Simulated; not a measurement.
Computed with an electronic-structure code on PBE0-D4/def2-TZVP structures; ΔE is electronic, products minus reactants. CCSD(T)/CBS is the MP2 limit (def2-TZVPP, def2-QZVPP) plus CCSD(T) − MP2 in def2-TZVPP, frozen cores. For Ge outer-core shells are correlated without core-valence functions, which leaves a few kJ/mol of doubt a bond. Scalar relativity is left out up to krypton. One conformer a species, not always the lowest.

Consider the substitution at a C–C bond: `C[C]1=[CH][GeH2]1` + `CN[Si](N)(F)F` → `CN[Si](F)(F)NC` + `[CH]1=[CH][GeH2]1`.

| species | CCSD(T)/CBS(def2) energy (Eh) |
| --- | --- |
| `C[C]1=[CH][GeH2]1` | -2193.79414 |
| `CN[Si](N)(F)F` | -639.95027 |
| `CN[Si](F)(F)NC` | -679.19546 |
| `[CH]1=[CH][GeH2]1` | -2154.52562 |

Problem. Work out ΔE.

Solution. ΔE = (-679.19546) + (-2154.52562) − (-2193.79414) − (-639.95027) = 0.02333 Eh = +0.63 eV.

Largest T1 diagnostic among the species: 0.013.

Wall time of a run on species here: PBE0-D4/def2-TZVP vibrational analysis, 72 s. It ran on 2 threads of Intel Xeon 6975P-C. Shared host; development build.
